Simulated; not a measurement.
Values are calculated unless marked as measured or tabulated.
Ionisation ladder of selenium, from Se22+ to Se33+. Each ion is in the ground configuration listed by NIST, and IE = E(next ion) - E(this ion), with E = 0 for the bare nucleus. Level of theory: non-relativistic Kohn-Sham, LDA (Slater exchange, Perdew-Wang correlation), spin-unpolarised, spherical densities, point nucleus (a radial shooting solver on a logarithmic mesh with Libxc functionals).

species  configuration  E (hartree)  IE, Delta-SCF (eV)  -e(HOMO) (eV)  HOMO  IE, NIST (eV)       kind  error (eV)
Se22+         [Ne] 3s2  -2099.62969              977.48         954.78    3s            990  semi-emp.       -12.1
Se23+         [Ne] 3s1  -2063.70790              1021.4         999.99    3s         1036.4  semi-emp.       -15.0
Se24+             [Ne]  -2026.17378              2539.0         2471.4    2p           2541  semi-emp.        -1.7
Se25+     [He] 2s2 2p5  -1932.86859              2675.7         2606.9    2p           2674  semi-emp.        +1.7
Se26+     [He] 2s2 2p4  -1834.53904              2814.7         2744.8    2p           2820  semi-emp.        -5.3
Se27+     [He] 2s2 2p3  -1731.10248              2955.6         2884.8    2p           2964  semi-emp.        -8.4
Se28+     [He] 2s2 2p2  -1622.48498              3098.2         3026.7    2p           3146  semi-emp.       -47.8
Se29+     [He] 2s2 2p1  -1508.62645              3241.8         3170.0    2p           3302  semi-emp.       -60.0
Se30+         [He] 2s2  -1389.49222              3444.8         3385.1    2s           3507  semi-emp.       -62.2
Se31+         [He] 2s1  -1262.89889              3557.9         3503.7    2s         3636.5     theory       -78.7
Se32+             [He]  -1132.14943             15167.8        14914.4    1s        15367.5     theory      -199.7
Se33+              1s1   -574.74474             15639.6        15417.1    1s        15968.1     theory      -328.5

Reference values: NIST Atomic Spectra Database (exp. = measured, semi-emp. = semi-empirical, theory = theoretical value adopted there). Errors are taken from the NIST values before rounding. The ionisation energy per charge of the ion left behind rises most, in proportion, at Se32+ ([He]), from 111.18 to 459.63 eV. Against the entries that are not theoretical the mean signed error is -0.9 % and the largest -1.8 %. Relativity is left out here; it binds the outer s electron of Se33+ more strongly by about 260 eV or 1.6 % (one-electron estimate). Spin polarisation and multiplet splitting are left out, so open shells lie too high by an amount that depends on their filling.

Beside tabulated values, note that spin-unpolarised runs miss the spin-polarisation part of the exchange energy of open shells.

Cost: 12 timed runs behind this took 0.02 to 0.04 s of wall time each (median 0.03 s), on one thread (processor not recorded).
